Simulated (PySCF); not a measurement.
## Ionisation energy of Po(56+) by level of theory

Po(56+) [Ar] 3d10 → Po(57+) [Ar] 3d9 [3d3/2^4 3d5/2^5, M_J = 5/2], as a difference of total energies. All numbers are calculated (PySCF 2.14, the two-component X2C-1e Hamiltonian, in an even-tempered Gaussian basis (15 s from 16 bohr⁻², ratio 2.8; 13 p from 21 bohr⁻², ratio 2.8; 8 d from 21 bohr⁻², ratio 2.8; 3 f from 79 bohr⁻², ratio 3)). Correlated levels: [Ne] frozen; the 72 highest virtual spinors dropped. "Screened" scales the spin-orbit matrix elements by Boettger's factors to mimic the two-electron term; Breit and QED terms are absent.

```json
{"method": "GHF (spin-free)", "ionisation energy (eV)": "5838.6"}
{"method": "GMP2 (spin-free)", "ionisation energy (eV)": "5840.0"}
{"method": "GHF (screened spin-orbit)", "ionisation energy (eV)": "5787.9"}
{"method": "GMP2 (screened spin-orbit)", "ionisation energy (eV)": "5789.3"}
```

Breit and QED terms and the two-electron picture change are absent.

The spin-free rows lack the spin-orbit shift.

For comparison: 5785 ± 5 eV (theoretical estimate listed by NIST; NIST Atomic Spectra Database, ionization energies).
